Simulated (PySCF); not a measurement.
**The third ionisation energy along group 16**

All values are computed (PySCF 2.14, energy differences of UHF-based or UKS calculations, no spin-orbit coupling). Values in eV. The last column holds reference values (NIST; (s) semi-empirical, (t) theoretical, else measured). Unmarked ones compare directly (S terms, centres of terms, or small fine structure); those marked * lie between the lowest fine-structure levels and include a spin-orbit shift.

```
                               element                                   configurations     UHF     LDA  MP2 (valence)  SCS-MP2 (valence)  CCSD (valence)  CCSDT (valence)           reference
     O (aug-cc-pVDZ, non-relativistic)                      [He] 2s2 2p2 → [He] 2s2 2p1  54.634  55.449         54.785             54.682          54.546           54.552        54.936 (s) *
 S (aug-cc-pV(D+d)Z, non-relativistic)                      [Ne] 3s2 3p2 → [Ne] 3s2 3p1  34.148  34.884         34.479             34.397          34.519           34.532  34.86 ± 0.04 (s) *
Se (aug-cc-pVDZ-PP with ECP10MDF, ECP)            [Ar] 3d10 4s2 4p2 → [Ar] 3d10 4s2 4p1  30.974  31.632         31.236             31.173          31.268           31.276    31.697 ± 0.019 *
Te (aug-cc-pVDZ-PP with ECP28MDF, ECP)            [Kr] 4d10 5s2 5p2 → [Kr] 4d10 5s2 5p1  26.936  27.689         27.153             27.100          27.184           27.190      27.84 ± 0.04 *
Po (aug-cc-pVDZ-PP with ECP60MDF, ECP)  [Xe] 4f14 5d10 6s2 6p2 → [Xe] 4f14 5d10 6s2 6p1  25.567  26.333         25.745             25.700          25.775           25.779    27.3 ± 0.7 (s) *
```

For Po a determinant mixes LS terms or the coupling is close to jj, so these rows are model values.

"Valence" correlates the outer s and p shells and, in groups 3 to 12 and the f block, the outer d or f shell, open or full, or the next shell where the ion has no valence electron left; the wider scheme adds the next inner shell.
